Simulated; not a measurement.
Reactions of C₃H₅F₃ (`CCC(F)(F)F`).

Program: an electronic-structure code. Geometries: PBE0-D4/def2-TZVP. ΔE: electronic, gas phase. CCSD(T)/CBS is the MP2 limit (def2-TZVPP, def2-QZVPP) plus CCSD(T) − MP2 in def2-TZVPP, frozen cores. This one scheme is used for every species, atoms too. No spin–orbit coupling; open shells (•) take unrestricted orbitals. Spin–orbit coupling would lower the free atoms: a little for C, F. Bonds to Mg are less sure, by a few kJ/mol each and by 10 to 20 or more in all where they break to atoms, as the def2 sets lack core-valence functions. One conformer a species, not always the lowest.

Order these by ΔE at CCSD(T)/CBS, lowest first. (An estimate is asked.)
A. `CCC(F)(F)F` → `CCF` + `F[C]F`
B. `CCC(F)(F)F` → `CC(F)(F)F` + `[CH2]` (triplet)
C. `CCC(F)(F)F` + `[OH][Mg][F]` → `C[O][Mg][F]` + `CC(F)(F)F`
D. `CCC(F)(F)F` + `CNC` → `CNCC(F)(F)F` + `CC`
E. `CCC(F)(F)F` → `FCC(F)CF`
F. `CCC(F)(F)F` + `N=C[SiH3]` → `C/N=C\[SiH3]` + `CC(F)(F)F`
G. `CCC(F)(F)F` → 3 C• + 3 F• + 5 H•
H. `CCC(F)(F)F` + H₂O → `CCC(O)(F)F` + H–F

H (-6.6 kJ/mol), D (+4.3 kJ/mol), F (+20.5 kJ/mol), C (+60.2 kJ/mol), E (+107.0 kJ/mol), A (+318.4 kJ/mol), B (+436.1 kJ/mol), G (+4413.5 kJ/mol).

Largest T1 diagnostic: 0.017, for `F[C]F`.

Wall times of runs on species here: PBE0-D4/def2-TZVP vibrational analysis (15 runs), 0.8 s to 3.1 min each. They ran on 2 to 4 threads of various AMD EPYC and Arm Neoverse processors (where recorded), plus one NVIDIA H100 GPU for 2 of the runs. Some shared hosts and GPUs; development build.
